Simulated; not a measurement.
Basis-set extrapolation for C2H7Al2Cl, SMILES `[CH3][Al]([AlH2])[CH2]Cl` (PBE0-D4/def2-TZVP geometry, frozen core). Multiplicity 1, RHF reference.

|  | def2-TZVPP | def2-QZVPP |
| --- | --- | --- |
| HF | -1023.189381 | -1023.219765 |
| MP2 correlation | -0.698559 | -0.751936 |
| CCSD(T) correlation | -0.796031 | not run |

Energies in hartree. Use E(X) = E(∞) + A·exp(−7.88·√X) for Hartree–Fock and E(X) = E(∞) + B·X^(−2.97) for correlation, with X = 3 and 4, and add CCSD(T) minus MP2 of the smaller set to the MP2 limit.

Task: What is the CCSD(T) energy at the basis-set limit?

Result: HF limit: -1023.219765 + (-0.030384) × 0.13774 = -1023.22395. MP2 limit: -0.751936 + (-0.053377) × 0.74074 = -0.79147. Higher-order term: -0.796031 − (-0.698559) = -0.09747. Total: -1024.11289 hartree, 80.0 kcal/mol below CCSD(T)/def2-TZVPP.

Wall-clock times of runs on this molecule (12 atoms): PBE0-D4/def2-TZVPP single point, 7 s; CCSD(T)/def2-TZVPP single point, 5.1 min. They ran on 4 threads of Arm Neoverse N1. The hosts were shared, and the program was a development build.
